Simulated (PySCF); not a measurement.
Constitutional and geometric isomers with formula H3B2N. Gas-phase values, no solvent. All species were run as closed-shell singlets; for `NB=B` a triplet may lie lower, so its gaps belong to the singlet and not necessarily to the ground state. One relaxed conformer stands for each flexible species; it need not be the lowest. Strings in code marks are SMILES.

The HOMO–LUMO gap from two functionals at the same geometries (CAM-B3LYP-D3(BJ)/def2-TZVP), both in PySCF: PBE-D3(BJ)/def2-TZVP and CAM-B3LYP-D3(BJ)/def2-TZVP. 

```json
[
 {"species": "`NB=B`", "CAM-B3LYP-D3(BJ)/def2-TZVP (eV)": "4.80"},
 {"species": "`B=NB`", "CAM-B3LYP-D3(BJ)/def2-TZVP (eV)": "8.68"},
 {"species": "`BB=N`", "CAM-B3LYP-D3(BJ)/def2-TZVP (eV)": "8.19"}
]
```

Task: What does PBE-D3(BJ)/def2-TZVP give for each?

Result: 
- `NB=B`: 0.35
- `B=NB`: 3.98
- `BB=N`: 3.43
Over these rows, drawn at random from the members with no instability flagged (it was tested for open shells, ions and some series alone), PBE minus CAM-B3LYP-D3(BJ): mean -4.64 eV, from -4.76 eV to -4.45 eV.
